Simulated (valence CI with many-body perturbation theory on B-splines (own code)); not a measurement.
# No⁸⁹⁺: electric-dipole lines

Computed by valence CI with perturbative core correlation (CI+MBPT): three valence electrons over a frozen Dirac-Fock core [Ne], a basis of 11 s, 11 p, 9 d, 7 f, 5 g, 2 h, 1 i functions for each j, with the one-electron correlation potential Σ1 (screened to all orders), the two-electron term Σ2, the three-electron term Σ3, Breit, model QED; selected single and double excitations, second order for the rest (own B-spline code, finite nucleus).

The last digits are not significant, and no measured levels were compared; by estimate large intervals hold to a few tenths of a per cent, small ones and those within an open d or f shell to about a per cent.

Lines 101 to 150 of 277 in falling wavelength, among levels below 5087.9 eV, chosen from the strongest by gf and those to the six lowest levels. Wavelengths and rates use the calculated energies. Electric multipoles are in the length gauge, E1 and E2 with the static RPA response of the core. Weak lines are less certain than strong ones. Lines between different terms over intervals too small for the method are left out, as are lines whose strength nearly cancels. The highest levels of a list are the least certain.

Levels are named by their leading jj configuration (3d3/2^4 stands for four electrons in 3d with j = 3/2), which in mixed levels can hold well under half, so a name can repeat and another be missing. Letters in brackets count levels of one name in rising energy.

```
λ vac (nm)                          Upper                       Lower   A (s⁻¹)  S (a.u.) with core polarisation  S without
     1.693     (3s 3p3/2 3d5/2) J=7/2 [b]          (3s 3p3/2^2) J=5/2  8.15e+11                         1.56e-02   1.58e-02
     1.667     (3s 3p1/2 3d5/2) J=5/2 [b]  (3s 3p1/2 3p3/2) J=3/2 [a]  5.12e+09                         7.03e-05   7.10e-05
     1.658         (3s 3p1/2 3d5/2) J=3/2  (3s 3p1/2 3p3/2) J=3/2 [a]  1.35e+11                         1.22e-03   1.23e-03
     1.373          (3p1/2^2 3d3/2) J=3/2          (3s^2 3p3/2) J=3/2  2.25e+08                         1.15e-06   1.16e-06
    0.8196             (3s^2 3p3/2) J=3/2          (3s 3p1/2^2) J=1/2  2.38e+10                         2.59e-05   2.61e-05
    0.6067     (3s 3p1/2 3p3/2) J=3/2 [a]          (3s^2 3p1/2) J=1/2  3.81e+11                         1.68e-04   1.70e-04
    0.6062     (3s 3p3/2 3d3/2) J=5/2 [b]          (3s^2 3d3/2) J=3/2  3.74e+12                         2.47e-03   2.50e-03
    0.6062  (3p1/2 3p3/2 3d3/2) J=3/2 [a]      (3s 3p1/2 3d3/2) J=1/2  2.62e+12                         1.15e-03   1.16e-03
    0.6043     (3s 3p3/2 3d5/2) J=5/2 [a]          (3s^2 3d5/2) J=5/2  8.05e+12                         5.26e-03   5.32e-03
    0.6042  (3p1/2 3p3/2 3d5/2) J=7/2 [a]  (3s 3p1/2 3d5/2) J=5/2 [b]  2.47e+12                         2.15e-03   2.17e-03
    0.6018             (3s 3p3/2^2) J=5/2          (3s^2 3p3/2) J=3/2  1.57e+13                         1.01e-02   1.03e-02
    0.6018          (3p1/2 3p3/2^2) J=3/2      (3s 3p1/2 3p3/2) J=1/2  2.02e+13                         8.68e-03   8.77e-03
    0.6011     (3s 3p3/2 3d5/2) J=7/2 [a]          (3s^2 3d5/2) J=5/2  1.19e+12                         1.02e-03   1.03e-03
    0.6006  (3p1/2 3p3/2 3d5/2) J=3/2 [a]      (3s 3p1/2 3d5/2) J=3/2  1.68e+13                         7.18e-03   7.25e-03
    0.5999     (3s 3p1/2 3d3/2) J=3/2 [a]          (3s 3p1/2^2) J=1/2  8.94e+10                         3.81e-05   3.83e-05
    0.5997  (3p1/2 3p3/2 3d5/2) J=7/2 [a]      (3s 3p1/2 3d5/2) J=7/2  3.70e+12                         3.15e-03   3.19e-03
    0.5996     (3s 3p3/2 3d3/2) J=5/2 [a]  (3s 3p1/2 3p3/2) J=3/2 [b]  9.28e+12                         5.92e-03   5.98e-03
    0.5995  (3p1/2 3p3/2 3d3/2) J=5/2 [b]  (3s 3p1/2 3d3/2) J=3/2 [b]  2.22e+13                         1.42e-02   1.43e-02
    0.5987     (3s 3p3/2 3d5/2) J=3/2 [a]          (3s^2 3d5/2) J=5/2  5.33e+12                         2.26e-03   2.28e-03
    0.5986  (3p1/2 3p3/2 3d5/2) J=5/2 [a]  (3s 3p1/2 3d5/2) J=5/2 [b]  1.09e+13                         6.95e-03   7.03e-03
    0.5980      (3p1/2 3p3/2 3d5/2) J=9/2      (3s 3p1/2 3d5/2) J=7/2  1.28e+13                         1.35e-02   1.36e-02
    0.5975  (3p1/2 3p3/2 3d3/2) J=5/2 [a]      (3s 3p1/2 3d3/2) J=5/2  5.99e+12                         3.78e-03   3.82e-03
    0.5972          (3p1/2 3d3/2^2) J=5/2       (3p1/2^2 3d3/2) J=3/2  1.11e+13                         7.03e-03   7.11e-03
    0.5964     (3s 3p3/2 3d3/2) J=3/2 [a]      (3s 3p1/2 3p3/2) J=1/2  2.90e+12                         1.21e-03   1.23e-03
    0.5947          (3p1/2 3p3/2^2) J=3/2  (3s 3p1/2 3p3/2) J=3/2 [b]  4.60e+12                         1.91e-03   1.93e-03
    0.5944     (3s 3p3/2 3d3/2) J=3/2 [b]          (3s^2 3d3/2) J=3/2  1.76e+13                         7.29e-03   7.37e-03
    0.5941  (3p1/2 3p3/2 3d5/2) J=5/2 [a]      (3s 3p1/2 3d5/2) J=7/2  3.12e+12                         1.94e-03   1.96e-03
    0.5935  (3p1/2 3p3/2 3d5/2) J=5/2 [b]      (3s 3p1/2 3d5/2) J=3/2  8.93e+12                         5.53e-03   5.59e-03
    0.5934     (3s 3p3/2 3d3/2) J=5/2 [a]      (3s 3p1/2 3p3/2) J=5/2  1.34e+12                         8.28e-04   8.35e-04
    0.5932  (3p1/2 3p3/2 3d3/2) J=3/2 [a]      (3s 3p1/2 3d3/2) J=5/2  1.15e+13                         4.76e-03   4.81e-03
    0.5927  (3p1/2 3p3/2 3d5/2) J=7/2 [a]  (3s 3p1/2 3d5/2) J=5/2 [a]  2.77e+13                         2.28e-02   2.30e-02
    0.5924  (3p1/2 3p3/2 3d3/2) J=1/2 [a]       (3p1/2^2 3p3/2) J=3/2  4.84e+12                         9.94e-04   1.00e-03
    0.5923  (3p1/2 3p3/2 3d5/2) J=5/2 [b]  (3s 3p1/2 3d5/2) J=5/2 [b]  5.15e+12                         3.17e-03   3.21e-03
    0.5921     (3s 3p1/2 3p3/2) J=3/2 [b]          (3s^2 3p1/2) J=1/2  7.24e+12                         2.97e-03   3.00e-03
    0.5919     (3s 3p3/2 3d5/2) J=7/2 [b]          (3s^2 3d5/2) J=5/2  5.93e+13                         4.86e-02   4.91e-02
    0.5913  (3p1/2 3p3/2 3d3/2) J=1/2 [b]      (3s 3p1/2 3d3/2) J=1/2  8.61e+12                         1.76e-03   1.77e-03
    0.5905     (3s 3p3/2 3d3/2) J=1/2 [a]  (3s 3p1/2 3p3/2) J=3/2 [b]  5.37e+11                         1.09e-04   1.10e-04
    0.5903          (3p1/2^2 3p3/2) J=3/2          (3s 3p1/2^2) J=1/2  4.16e+12                         1.69e-03   1.71e-03
    0.5902      (3p1/2 3p3/2 3d5/2) J=1/2      (3s 3p1/2 3d5/2) J=3/2  6.51e+12                         1.32e-03   1.33e-03
    0.5901     (3s 3d3/2 3d5/2) J=5/2 [a]      (3s 3p1/2 3d5/2) J=3/2  1.69e+12                         1.03e-03   1.04e-03
    0.5898     (3s 3p3/2 3d3/2) J=5/2 [c]          (3s^2 3d3/2) J=3/2  1.09e+14                         6.62e-02   6.69e-02
    0.5896      (3p1/2 3p3/2 3d3/2) J=7/2      (3s 3p1/2 3d3/2) J=5/2  4.41e+13                         3.57e-02   3.60e-02
    0.5895     (3s 3p3/2 3d3/2) J=3/2 [a]  (3s 3p1/2 3p3/2) J=3/2 [b]  5.04e+12                         2.04e-03   2.06e-03
    0.5887          (3p1/2 3p3/2^2) J=3/2      (3s 3p1/2 3p3/2) J=5/2  1.12e+13                         4.53e-03   4.58e-03
    0.5886  (3p1/2 3p3/2 3d3/2) J=5/2 [a]  (3s 3p1/2 3d3/2) J=3/2 [a]  1.58e+13                         9.56e-03   9.67e-03
    0.5880  (3p1/2 3p3/2 3d5/2) J=3/2 [a]  (3s 3p1/2 3d5/2) J=5/2 [a]  7.70e+12                         3.09e-03   3.12e-03
    0.5879  (3p1/2 3p3/2 3d5/2) J=5/2 [b]      (3s 3p1/2 3d5/2) J=7/2  8.74e+12                         5.26e-03   5.32e-03
    0.5866          (3p1/2 3p3/2^2) J=1/2  (3s 3p1/2 3p3/2) J=3/2 [b]  4.91e+13                         9.78e-03   9.89e-03
    0.5865  (3p1/2 3p3/2 3d5/2) J=3/2 [b]  (3s 3p1/2 3d5/2) J=5/2 [b]  1.84e+13                         7.32e-03   7.39e-03
    0.5860     (3s 3d3/2 3d5/2) J=3/2 [a]  (3s 3p1/2 3d5/2) J=5/2 [b]  3.00e+12                         1.19e-03   1.21e-03
```

Timing: the calculation behind this took 82 s (wall time) on one thread of Arm Neoverse V2. The host was shared with other jobs.
